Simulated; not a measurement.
Input (X2C-CCSD(T)/cc-pVTZ-DK):

Input:
```yaml
crystal:
  periodic: [false, false, false]
  atoms:
    - {symbol: C, position_ang: [2.66833323, 0.64000169, -0.50376979]}
    - {symbol: C, position_ang: [1.49614703, -0.14885321, 0.07224085]}
    - {symbol: C, position_ang: [0.16098951, 0.46573101, -0.34471914]}
    - {symbol: C, position_ang: [-1.06440459, -0.18465485, 0.12773369]}
    - {symbol: O, position_ang: [-0.94124666, -1.35798936, 0.61776455]}
    - {symbol: C, position_ang: [-2.38068428, 0.47285149, 0.06617746]}
    - {symbol: H, position_ang: [2.65923635, 1.67618312, -0.16075641]}
    - {symbol: H, position_ang: [2.64794578, 0.64338981, -1.59512356]}
    - {symbol: H, position_ang: [3.61173823, 0.19550606, -0.19064570]}
    - {symbol: H, position_ang: [1.53937031, -1.18639894, -0.26229280]}
    - {symbol: H, position_ang: [1.55355509, -0.16711335, 1.16287367]}
    - {symbol: H, position_ang: [0.05317962, 0.46418948, -1.44495238]}
    - {symbol: H, position_ang: [0.08462130, 1.53058405, -0.09115576]}
    - {symbol: H, position_ang: [-2.43942327, 1.15065539, -0.78458676]}
    - {symbol: H, position_ang: [-2.47171302, 1.09149905, 0.96999171]}
    - {symbol: H, position_ang: [-3.20865767, -0.23656138, 0.05249095]}
    - {symbol: H, position_ang: [-1.78216476, -1.76847534, 0.89606205]}
basis:
  gaussian:
    orbitals: cc-pVTZ-DK
total_charge: 1
magnetization: {spin_polarized: false}
correlation: {method: ccsd_t, electrons: outside_noble_gas}
```

Output:

```
WARN dft: RAYON_NUM_THREADS=12 ignored (pool sized by the plan → 12); use --threads N
Functional definition: HF
integrals: 3.64 GiB planned
1888 factors; integrals over basis functions are off by at most 1.1e-3 eV
1.73 GiB of device memory are held for the factors and their scratch space
mean field: 1.87 GiB planned
mean field evaluation 1: about -7356.1658 eV, gradient 5.4e1 eV
mean field evaluation 2: about -7356.4702 eV, gradient 5.3e1 eV
mean field evaluation 4: about -7363.0825 eV, gradient 5.6e0 eV
mean field evaluation 8: about -7363.1802 eV, gradient 3.7e-1 eV
mean field evaluation 16: about -7356.1637 eV, gradient 5.4e1 eV
mean field -7363.18078656 eV, -270.5919029628 hartree, gradient 1.4e-6 eV, S^2 0.000000; 0 other end points of the search recorded, 0 dependent functions left out
6 core orbitals not correlated
reference -7363.18078656 eV, -270.5919029628 hartree; 18, 18 occupied and 310, 310 virtual orbitals, 1888 factors
second order -29.29519583 eV of doubles, -0.00000000 eV of singles
coupled cluster: 20.89 GiB planned
cycle   1  -29.98488903 eV  change   -6.9e-1 eV  update   1.1e-1
cycle   2  -30.67601949 eV  change   -6.9e-1 eV  update   3.3e-2
cycle   3  -30.83523381 eV  change   -1.6e-1 eV  update   1.9e-2
cycle   4  -30.82356544 eV  change    1.2e-2 eV  update   5.5e-3
cycle   5  -30.82207904 eV  change    1.5e-3 eV  update   2.7e-3
cycle   6  -30.82268567 eV  change   -6.1e-4 eV  update   7.7e-4
cycle   7  -30.82230801 eV  change    3.8e-4 eV  update   3.3e-4
cycle   8  -30.82225085 eV  change    5.7e-5 eV  update   1.1e-4
cycle   9  -30.82230719 eV  change   -5.6e-5 eV  update   5.2e-5
cycle  10  -30.82231487 eV  change   -7.7e-6 eV  update   2.0e-5
perturbative correction -1.22699001 eV, -0.0450910514 hartree
Total energy: -7395.23009144 eV, -271.7696931933 hartree
Relativity: scalar
```
